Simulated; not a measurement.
Input:

Input:
```yaml
crystal:
  periodic: [false, false, false]
  atoms:
    - {symbol: As, position_ang: [0.00033660, 0.00016035, 0.07075368]}
    - {symbol: H, position_ang: [-0.77588161, -1.00630342, -0.77234040]}
    - {symbol: H, position_ang: [-0.48756954, 1.16924784, -0.77864239]}
    - {symbol: H, position_ang: [1.25234329, -0.16823587, -0.78388871]}
basis:
  gaussian:
    orbitals: def2-TZVPD
hamiltonian:
  xc: {name: wB97M-V}
output: {forces: true}
```

### Question
What final total energy does it print?

### Answer
-2237.52085 Eh (wB97M-V/def2-TZVPD). The basis has 81 functions.
